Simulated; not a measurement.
## Ligand exchange: Ge(CH3)(NH2)3 + BH2(NH2) → Ge(NH2)4 + BH2(CH3)

Species: Ge(CH3)(NH2)3, singlet; BH2(NH2), singlet; Ge(NH2)4, singlet; BH2(CH3), singlet. The partners trade CH3 for NH2: Ge–CH3 and B–NH2 bonds give way to Ge–NH2 and B–CH3.

Shapes, held fixed at every level: PBE0-D4/def2-TZVP. Flexible molecules stand in one conformer, not always the lowest. Programs: an electronic-structure code. Electronic energies: no zero-point or thermal term.

```tsv
level	kind	ΔE (kJ/mol)	less CCSD(T)/def2-TZVPP
HF/def2-TZVPP	Hartree–Fock	+100.4	-14.4
r2SCAN-D4/def2-TZVPP	meta-GGA	+114.5	-0.3
B3LYP-D4/def2-TZVPP	global hybrid	+116.8	+2.0
PBE0-D4/def2-TZVPP	global hybrid	+116.4	+1.6
B2PLYP/def2-TZVPP	double hybrid	+115.7	+0.9
MP2/def2-TZVPP	perturbation theory	+115.2	+0.4
CCSD(T)/def2-TZVPP	coupled cluster or CI	+114.8	0.0
```

The highest level, CCSD(T)/def2-TZVPP, gives ΔE = +114.8 kJ/mol; the levels span +100.4 to +116.8. The column of differences is taken from that level and isn't an error. No measured value is set beside it here. Relativity is left out for Ge. Outer-core shells of Ge are correlated, in sets that cover them unevenly.

Cost: 23 timed runs behind this (inputs of 6 to 14 atoms) took 0.65 s to 2.4 min of wall time each (median 6.5 s), on 2 threads of AMD EPYC 7R13 (where recorded), plus one NVIDIA H100 GPU for 11 of the runs. Some hosts and some GPUs were shared, so the times are rough. The program was a development build.
